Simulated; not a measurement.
Abridged output of a molecular run:

```
Functional definition: HF
1430 factors; integrals over basis functions are off by at most 1.1e-3 eV
mean field evaluation 1: about -13885.3768 eV, gradient 6.3e1 eV
mean field evaluation 2: about -13885.5489 eV, gradient 6.3e1 eV
mean field evaluation 4: about -13893.3052 eV, gradient 3.6e0 eV
mean field evaluation 8: about -13893.3723 eV, gradient 2.7e-1 eV
mean field -13893.37258590 eV, -510.5720252658 hartree, gradient 1.4e-6 eV, S^2 0.000000; 0 other end points of the search recorded, 0 dependent functions left out
9 core orbitals not correlated: weight in the atoms' cores, before any rotation towards them, 1.000 or more for the frozen orbitals, at most 0.000 for the correlated occupied ones
reference -13893.37258590 eV, -510.5720252658 hartree; 24, 24 occupied and 103, 103 virtual orbitals, 1430 factors
second order -27.05077801 eV of doubles, -0.00000000 eV of singles
cycle   1  -27.35332362 eV  change   -3.0e-1 eV  update   1.3e-1
cycle   2  -27.98890317 eV  change   -6.4e-1 eV  update   3.8e-2
cycle   3  -28.20132417 eV  change   -2.1e-1 eV  update   2.2e-2
cycle   4  -28.19812222 eV  change    3.2e-3 eV  update   5.3e-3
cycle   5  -28.19335841 eV  change    4.8e-3 eV  update   2.2e-3
cycle   6  -28.19380583 eV  change   -4.5e-4 eV  update   7.8e-4
cycle   7  -28.19353287 eV  change    2.7e-4 eV  update   2.7e-4
cycle   8  -28.19336115 eV  change    1.7e-4 eV  update   9.3e-5
cycle   9  -28.19336687 eV  change   -5.7e-6 eV  update   3.7e-5
perturbative correction -0.67262755 eV, -0.0247186067 hartree
Total energy: -13922.23858033 eV, -511.6328309947 hartree
```

Its atoms:

Z-matrix (Å, degrees):
```
C
N 1 1.469
H 1 1.090 2 108.9
H 1 1.089 2 109.1 3 -116.9
H 1 1.093 2 112.3 3 120.9
In 2 2.294 1 115.3 3 64.4
H 2 1.015 1 111.4 3 -175.7
H 2 1.015 1 110.9 3 -56.6
O 6 2.005 2 94.8 1 135.6
O 6 2.003 2 98.7 1 16.3
O 6 2.002 2 96.5 1 -104.5
H 9 0.959 6 112.6 2 120.0
H 10 0.959 6 111.8 2 118.7
H 11 0.959 6 112.5 2 122.2
```

Q: Which basis set was used?
A. def2-SVP
B. def2-TZVPP
C. def2-TZVPPD
D. cc-pV(T+d)Z

A: A. It gives 136 functions.

Q: Write the keys of the input that set method, charge and spin (a neutral closed shell needs none for the last two).

A: 
```yaml
correlation: {method: ccsd_t}
```

Wall time of a run on this molecule (14 atoms): CCSD(T)/def2-SVP single point, 41 s. It ran on 4 threads of Arm Neoverse V1. The host was shared with other jobs. The program was a development build.
